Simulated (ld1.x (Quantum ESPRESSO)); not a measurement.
**Building the RRKJ potential for Pd (PBE, fully relativistic).**

* Element: Pd
* Generator: ld1.x (Quantum ESPRESSO) 7.5
* Type: norm-conserving RRKJ (Kleinman–Bylander form)
* Functional: PBE
* Relativity: fully relativistic
* Frozen core: [Ar] 3d10
* Valence charge: 18
* Reference configuration: 4s2 4p6 4d9.5 5s0 5p0 (charge +0.5)
* Partial waves: 4s (bound): rc 1.20 bohr; 4p (bound): rc 1.75 bohr; 4d (bound): rc 1.70 bohr; 4f channel at -0.05 Ry: rc 1.45 bohr
* Local potential: all-electron potential smoothed inside 1.50 bohr (lloc = -1)
* Core correction: none

Open shells are filled in proportion to 2j + 1 (rel_dist='average').

All-electron outer shells of the reference configuration (PBE, scalar-relativistic, ld1.x):

| shell | level (eV) | outermost node (bohr) | outermost maximum (bohr) |
| --- | --- | --- | --- |
| 3d | -330.81 | – | 0.28 |
| 4s | -90.64 | 0.45 | 0.85 |
| 4p | -56.47 | 0.46 | 0.91 |
| 4d | -9.01 | 0.45 | 1.10 |
| 5s | -6.96 | 1.15 | 2.54 |
| 5p | -2.97 | 1.30 | 3.52 |

Q: Is a potential produced?

A: No. ld1.x (Quantum ESPRESSO) 7.5 stopped with "compute_phi: phi has nodes before r_c": the RRKJ expansion in Bessel functions gave a pseudo-wave with a node inside its radius. Before that it printed "This function has    1 nodes for 0 < r <    1.187".

The run behind this lasted 0.14 s of wall time on one thread (processor not recorded).
